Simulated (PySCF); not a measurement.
lanthanum atom (La), doublet (typed; the unrestricted solution is spin-contaminated) (core potentials on La); R2SCAN/def2-SV(P) (PySCF).

This input is right and runs as meant.

Here is a job for PySCF.
```python
from pyscf import gto, scf, dft

mol = gto.M(
    atom='''
La    0.000000    0.000000    0.000000
''',
    basis='def2-sv(p)',
    ecp={'La': 'def2-sv(p)'},
    charge=0,
    spin=1,
    verbose=4,
)

mf = dft.UKS(mol)
mf.xc = 'r2scan'
mf.kernel()
```

It converges to -31.48918 Eh.

Edit:
```diff
 mf.xc = 'r2scan'
+mf.max_cycle = 2
 mf.kernel()
```

Problem. What does the program do after this edit?

Solution. max_cycle is too small for the SCF. The run doesn't converge: `SCF not converged.`.

Edit:
```diff
 mf.xc = 'r2scan'
+mf.disp = 'd3-bj'
 mf.kernel()
```

Problem. What happens when this is run?

Solution. The dispersion key is misspelt. The program stops before any SCF cycle: `ValueError: Unknown dispersion version d3-bj.`.
